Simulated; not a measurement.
Species: Cm80+. Configuration: [Ne] 3s2 3p4. Method: Dirac Kohn-Sham, PBE, spin-unpolarised, spherical densities, finite nucleus; open shells fill j = l - 1/2 first; Fermi nuclear charge, rms radius 5.8153 fm; computed with a radial shooting solver on a logarithmic mesh with Libxc functionals.

Normalised radial functions P(r) = r R(r) (large component), r in bohr:

| r | 2p3/2 | 3p3/2 |
|---|---|---|
| 0.001523 | 0.0544 | 0.0324 |
| 0.00189 | 0.0801 | 0.0477 |
| 0.002346 | 0.1175 | 0.0699 |
| 0.002911 | 0.1714 | 0.1019 |
| 0.003585 | 0.2452 | 0.1455 |
| 0.004449 | 0.3528 | 0.2089 |
| 0.005521 | 0.5027 | 0.2968 |
| 0.006853 | 0.7078 | 0.4162 |
| 0.008505 | 0.9818 | 0.5739 |
| 0.01056 | 1.3370 | 0.7750 |
| 0.013 | 1.7618 | 1.0090 |
| 0.01613 | 2.2828 | 1.2828 |
| 0.02002 | 2.8580 | 1.5588 |
| 0.02484 | 3.4293 | 1.7816 |
| 0.03083 | 3.9050 | 1.8662 |
| 0.03827 | 4.1683 | 1.7061 |
| 0.04712 | 4.1174 | 1.2277 |
| 0.05848 | 3.6930 | 0.3581 |
| 0.07258 | 2.9367 | -0.7994 |
| 0.09007 | 2.0130 | -1.9816 |
| 0.1118 | 1.1487 | -2.8069 |
| 0.1376 | 0.5402 | -2.9643 |
| 0.1708 | 0.1874 | -2.4354 |
| 0.212 | 0.0460 | -1.5271 |
| 0.2631 | 0.0073 | -0.7033 |
| 0.3266 | 0.0007 | -0.2241 |
| 0.4053 | 0.0000 | -0.0456 |

2p3/2: eigenvalue -26122 eV, 0 radial nodes, <r> = 0.0526 bohr, 90 % of the charge inside 0.0854 bohr. 3p3/2: eigenvalue -11030.1 eV, 1 radial node at r = 0.0628 bohr, <r> = 0.137 bohr, 90 % of the charge inside 0.203 bohr.

Cost: the run behind this took 0.05 s of wall time on one thread (processor not recorded).
